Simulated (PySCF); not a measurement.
**Frontier orbitals and the lowest excitations**

Species: C2H7BN2.
Structure used (PBE0-D3(BJ)/def2-SVP), in Å, numbered top down from 1:
```
atom  x, y, z in Å
C1     1.484   -0.194    0.351
B2     0.149    0.293   -0.399
N3    -1.104   -0.615    0.142
C4    -0.288    1.777   -0.047
N5    -0.644    2.843    0.242
H6     1.731   -1.247    0.129
H7     1.437   -0.081    1.449
H8     2.342    0.407    0.013
H9     0.155    0.120   -1.611
H10   -1.983   -0.339   -0.299
H11   -1.219   -0.516    1.153
H12   -0.940   -1.602   -0.062
```

Method used: PySCF, TDDFT PBE0/def2-SVPD, vertical, gas phase, core orbitals frozen in the response.

Kohn–Sham orbitals with the atoms that hold most of them (Löwdin shares over 4%, at most four atoms; ? is withheld):

| orbital | ε (eV) | atoms |
| --- | --- | --- |
| LUMO+2 | 1.11 | H12 16%, C4 16%, H11 15%, N3 15% |
| LUMO+1 | 0.85 | B2 17%, C1 14%, N5 13%, H6 11% |
| LUMO | -0.67 | ? |
| HOMO | -8.11 | N5 26%, B2 20%, C4 19%, H9 14% |
| HOMO-1 | -8.69 | ? |
| HOMO-2 | -9.20 | N5 54%, C4 26%, B2 8%, C1 4% |
| HOMO-3 | -9.52 | N5 30%, C4 24%, C1 15%, B2 14% |

Task: Give the leading atoms of the LUMO.

Result: B2 (bonded to 2 C, N and H) 21%; H12 (bonded to N) 18%; N3 (bonded to B and 3 H) 16%; H10 (bonded to N) 14%. By element: hydrogen 33% or more, boron 21%, nitrogen 16% or more.

Task: Give the leading atoms of the HOMO-1.

Result: N5 (bonded to C) 40%; C4 (bonded to B and N) 29%; B2 (bonded to 2 C, N and H) 10%; C1 (bonded to B and 3 H) 9%. By element: nitrogen 40% or more, carbon 38%, boron 10%.

Task: How does S1 compare with the orbital gap of 7.44 eV?

Result: S1 is at 6.31 eV (f = 0.0054), 1.13 eV below the gap, made of HOMO→LUMO (96%). 

Task: Give energy, strength and leading configuration of S1, S2 and S4, and follow the Löwdin shares of the leading atoms from the occupied to the empty orbital.

Result: 
- S1 (6.31 eV, f 0.0054), HOMO→LUMO (96%): N5 26% → at most 15%, B2 20% → 21%, H12 at most 15% → 18%
- S2 (6.99 eV, f 0.033), HOMO-1→LUMO (93%): N5 40% → at most 15%, C4 29% → at most 15%, B2 10% → 21%, H12 at most 10% → 18%
- S4 (7.50 eV, f 0.0046), HOMO-2→LUMO (82%): N5 54% → at most 15%, C4 26% → at most 15%, B2 8% → 21%, H12 at most 5% → 18%

Run time: the TDDFT PBE0/def2-SVPD run behind this (12 atoms in its input) took 63 s of wall time on one thread (processor not recorded).
